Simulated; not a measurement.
The manganese ion Mn2+, configuration [Ar] 3d5 (the NIST ground configuration). Calculated with a radial shooting solver on a logarithmic mesh with Libxc functionals: non-relativistic Kohn-Sham, TPSS, spin-polarised, spherical densities, point nucleus; open shells are filled with parallel spins first; meta-GGA in the generalised Kohn-Sham scheme.

Normalised radial functions P(r) = r R(r), r in bohr:

r         3d down
0.002582   0.0000
0.002911   0.0000
0.003283   0.0000
0.003731   0.0000
0.004207   0.0000
0.004743   0.0000
0.00539    0.0000
0.006078   0.0000
0.006853   0.0000
0.007788   0.0001
0.008781   0.0001
0.009981   0.0001
0.01125    0.0002
0.01269    0.0002
0.01442    0.0003
0.01626    0.0005
0.01833    0.0007
0.02083    0.0009
0.02349    0.0013
0.02649    0.0019
0.0301     0.0027
0.03394    0.0037
0.03827    0.0051
0.04349    0.0072
0.04904    0.0099
0.05529    0.0136
0.06284    0.0189
0.07085    0.0255
0.07989    0.0342
0.0908     0.0465
0.1024     0.0614
0.1164     0.0819
0.1312     0.1063
0.1479     0.1364
0.1681     0.1758
0.1895     0.2200
0.2137     0.2717
0.2429     0.3350
0.2739     0.4016
0.3088     0.4739
0.3509     0.5546
0.3957     0.6305
0.4461     0.7034
0.5071     0.7742
0.5717     0.8289
0.6446     0.8678
0.7326     0.8873
0.826      0.8840
0.9314     0.8624
1.059      0.8211
1.193      0.7667
1.356      0.6947
1.529      0.6184
1.724      0.5386
1.96       0.4528
2.21       0.3731
2.491      0.2962
2.832      0.2209
3.193      0.1597
3.6        0.1095
4.091      0.0685
4.613      0.0412

3d down (empty): eigenvalue -20.824 eV, 0 radial nodes, <r> = 1.20 bohr, 90 % of the charge inside 2.08 bohr.

The calculation behind this took 0.28 s of wall time on one thread (processor not recorded).
